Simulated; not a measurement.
Results of a calculation; reference values are marked as such.
Exchange energies: the exact (Fock) value of the Kohn-Sham orbitals and density-functional approximations, in hartree. Species: Ra [Rn] 7s2; B3+ [He]; Be+ [He] 2s1; Ge4+ [Ar] 3d10; Zn+ [Ar] 3d10 4s1. Code: a radial shooting solver on a logarithmic mesh with Libxc functionals. Model: non-relativistic Kohn-Sham, PBE, spin-polarised, spherical densities, point nucleus. Every spin shell is full or empty, so the densities are truly spherical. Functionals are evaluated on that one density, not self-consistently.

functional        Ra       B3+       Be+      Ge4+       Zn+
exact       -401.304  -2.88981  -2.49616  -76.3357  -69.3147
LDA          -386.51   -2.4837   -2.1614   -71.909   -65.378
PBE          -399.80   -2.8407   -2.4663   -76.058   -69.246
PBEsol       -394.20   -2.7153   -2.3574   -74.367   -67.662
revPBE       -400.10   -2.8830   -2.5001   -76.234   -69.401
RPBE         -400.23   -2.8898   -2.5076   -76.294   -69.458
PW91         -401.32   -2.8494   -2.4742   -76.388   -69.550
SOGGA        -394.17   -2.7090   -2.3529   -74.349   -67.648
EV93         -398.97   -3.0112   -2.6118   -76.520   -69.676
TPSS         -399.34   -2.8952   -2.5064   -76.358   -69.519
revTPSS      -397.55   -2.8944   -2.5033   -75.807   -69.006
MS2          -398.47   -2.8975   -2.5092   -76.071   -69.256
TASK         -394.08   -2.8955   -2.4673   -74.489   -67.630
MVS          -401.40   -2.8961   -2.4944   -76.400   -69.465

Cost: 5 timed runs behind this took 0.12 to 0.46 s of wall time each (median 0.23 s), on one thread (processor not recorded).
